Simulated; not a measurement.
Reactions of AlH7Si2, SMILES `[AlH2][SiH2][SiH3]`.

Gas-phase electronic energies from the program, PBE0-D4/def2-TZVP geometries. CCSD(T)/CBS is the MP2 limit (def2-TZVPP, def2-QZVPP) plus CCSD(T) − MP2 in def2-TZVPP, frozen cores. This one scheme is used for every species. DFT in def2-TZVPP. B3LYP here is the variant with VWN-RPA as its local correlation; programs differ in this. Elements past krypton have def2 core potentials. For Ga, Ge, Se, Sn outer-core shells are correlated without core-valence functions, which leaves a few kJ/mol of doubt a bond. Scalar relativity is left out up to krypton. Each species was taken in one conformer, which may not be the lowest. Close contacts that the SMILES don't draw, and that count in the energies: S···Al 2.53 Å in `F[SiH]([AlH2])S`.

| reaction | CCSD(T)/CBS(def2) (kJ/mol) |
| --- | --- |
| `[AlH2][SiH2][SiH3]` + `C#[C][SnH2][Cl]` → `[AlH2][SiH]([SiH3])Cl` + `C#[C][SnH3]` | 8 |
| `[AlH2][SiH2][SiH3]` + `FC(F)(F)C[O][GaH2]` → `[AlH2][SiH2][SiH2][GaH2]` + `OCC(F)(F)F` | 46 |
| `[AlH2][SiH2][SiH3]` + `C#C[SeH]` → `C#C[Se][SiH3]` + `[AlH2][SiH3]` | -53 |
| `[AlH2][SiH2][SiH3]` + `[OH][AlH2]` → `[AlH2][O][SiH2][AlH2]` + SiH₄ | ? |
| `[AlH2][SiH2][SiH3]` + `O[CH]1[S][GeH2]1` → `[SiH3][CH]1[S][GeH2]1` + `O[SiH2][AlH2]` | -172 |
| `[AlH2][SiH2][SiH3]` + `OCS` → `[SiH3]OCS` + `[AlH2][SiH3]` | -75 |
| `[AlH2][SiH2][SiH3]` + `[NH2][AlH][OH]` → `[NH2][AlH][O][SiH2][SiH3]` + `[AlH3]` | ? |
| `[AlH2][SiH2][SiH3]` + `C[Si](O)([SiH3])Cl` → `C[Si]([AlH2])([SiH3])Cl` + `O[SiH2][SiH3]` | 38 |
| `[AlH2][SiH2][SiH3]` + CH₃OH → `CO[SiH2][SiH3]` + `[AlH3]` | -64 |
| `[AlH2][SiH2][SiH3]` + `F[SiH]([SiH3])S` → `F[SiH]([AlH2])S` + `[SiH3][SiH2][SiH3]` | ? |

(1) Fill in the missing values. (An estimate is asked.)

Largest T1 diagnostic: 0.014, for `[AlH2][SiH2][SiH2][GaH2]`.

Answers

(1) The program gave: `[AlH2][SiH2][SiH3]` + `[OH][AlH2]` → `[AlH2][O][SiH2][AlH2]` + SiH₄: -81.1 kJ/mol; `[AlH2][SiH2][SiH3]` + `[NH2][AlH][OH]` → `[NH2][AlH][O][SiH2][SiH3]` + `[AlH3]`: -87.1 kJ/mol; `[AlH2][SiH2][SiH3]` + `F[SiH]([SiH3])S` → `F[SiH]([AlH2])S` + `[SiH3][SiH2][SiH3]`: +5.3 kJ/mol.

Wall-clock times of runs on species here (4 to 13 atoms): PBE0-D4/def2-TZVPP single point (29 runs), 0.35 to 8.5 s each; MP2/def2-QZVPP single point (21 runs), 5.5 to 36 s each; PBE0-D4/def2-TZVP relaxation (29 runs), 1.1 s to 5.1 min each; PBE0-D4/def2-TZVP vibrational analysis (24 runs), 6 s to 4.6 min each. They ran on 2 to 4 threads of various AMD EPYC, Arm Neoverse and Intel Xeon processors (where recorded). Some hosts were shared, and the program was a development build.
